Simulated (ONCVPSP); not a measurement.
Building the ONCV potential for Tc (Z = 43) (Wu-Cohen, scalar-relativistic).

ONCVPSP 4.0.1 was run on this input:

```
# ATOM AND REFERENCE CONFIGURATION
# atsym  z   nc   nv     iexc    psfile
  Tc 43.00    6    3  -118130      upf
#
#   n    l    f
    1    0    2.00
    2    0    2.00
    2    1    6.00
    3    0    2.00
    3    1    6.00
    3    2   10.00
    4    0    2.00
    4    1    6.00
    4    2    5.00
#
# PSEUDOPOTENTIAL AND OPTIMIZATION
# lmax
    2
#
#   l,   rc,      ep,       ncon, nbas, qcut
    0    1.05    0.00    5    9    7.60
    1    1.75    0.00    4    8    6.90
    2    2.15    0.00    4    9    6.70
#
# LOCAL POTENTIAL
# lloc, lpopt,  rc(5),   dvloc0
    4    5    1.00    0.00
#
# VANDERBILT-KLEINMAN-BYLANDER PROJECTORs
# l, nproj, debl
    0    1    3.20
    1    1    1.50
    2    2    1.90
#
# MODEL CORE CHARGE
# icmod, fcfact, rcfact
    2    0.20    0.90
#
# LOG DERIVATIVE ANALYSIS
# epsh1, epsh2, depsh
   -5.00    5.00    0.04
#
# OUTPUT GRID
# rlmax, drl
    6.00    0.01
#
# TEST CONFIGURATIONS
# ncnf
    4
# nvcnf
#   n    l    f
    4
    4    0    2.00
    4    1    6.00
    4    2    5.00
    5    0    2.00
#
    4
    4    0    2.00
    4    1    6.00
    4    2    5.00
    5    0    1.00
#
    3
    4    0    2.00
    4    1    6.00
    4    2    4.00
#
    4
    4    0    2.00
    4    1    6.00
    4    2    5.50
    5    0    1.50
#
```

Command:

```bash
oncvpsp.x < Tc.dat > Tc.out
```

The program printed (shortened: citation, most of the input echo, consistency checks and plot data are left out):

```
ONCVPSP  (Optimized Norm-Conservinng Vanderbilt PSeudopotential)
scalar-relativistic version 4.0.1

#   n    l    f        energy (Ha)
    1    0    2.00    -7.6739079E+02
    2    0    2.00    -1.0999175E+02
    2    1    6.00    -9.8528461E+01
    3    0    2.00    -1.9643104E+01
    3    1    6.00    -1.5879230E+01
    3    2   10.00    -9.7795086E+00
    4    0    2.00    -3.2922753E+00
    4    1    6.00    -2.2626038E+00
    4    2    5.00    -8.2670497E-01

Reference configufation results
  iterations    22
  all-electron total energy (Ha)   -4.28410616D+03

Begin loop to  construct optimized pseudo wave functions
and semi-local pseudopoentials for all angular momenta

Calculating optimized projector #   1

 for l=   0

    Fraction of norm inside rc  0.526665
    Optimizing pswf for qcut=   7.60 a_B^-1,  ecut=  28.86 Ha
    Residual kinetic energy error=  1.30D-03 Ha
 ERROR pspot:  first pseudo wave function has node,          program will stop
 ERROR pspot: try changing psp parameters for this l
```

The run stopped because the optimised pseudo-wave of the first projector has a node, so the radial equation cannot be inverted for a potential.

The run took about 0.23 s on one core of a shared server CPU.
